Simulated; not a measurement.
H I, configuration 1s1.

Method: scalar-relativistic Kohn-Sham, LDA (Slater exchange, Perdew-Wang correlation), spin-unpolarised, spherical densities, finite nucleus; Gaussian nuclear charge, rms radius 0.8783 fm; without spin polarisation the odd electron is poorly described; computed with a radial shooting solver on a logarithmic mesh with Libxc functionals.

Energy parts (hartree):
| part | energy |
|---|---|
| total | -0.44567 |
| kinetic | 0.42488 |
| electron-nucleus | -0.92084 |
| Hartree | 0.28277 |
| exchange-correlation | -0.23248 |

Orbitals (lengths in bohr, moments of r in powers of bohr):
orbital  occ.  eigenvalue (hartree)  <r^4>
1s          1              -0.23346  39.18

The highest occupied level is 1s at -6.353 eV. Summed over all electrons, <r^2> = 3.817 bohr^2, which gives a Langevin (diamagnetic) susceptibility term of -3.02 x 10^-6 cm^3/mol. For comparison, the ionisation energy in NIST's Atomic Spectra Database is 13.598 eV (theoretical). In exact Kohn-Sham theory the highest level is minus the ionisation energy, but local and semilocal functionals leave it too shallow, through self-interaction and a potential that decays too fast; potentials with the right tail come closer.

Run time: the run behind this took 0.03 s on one thread (processor not recorded).
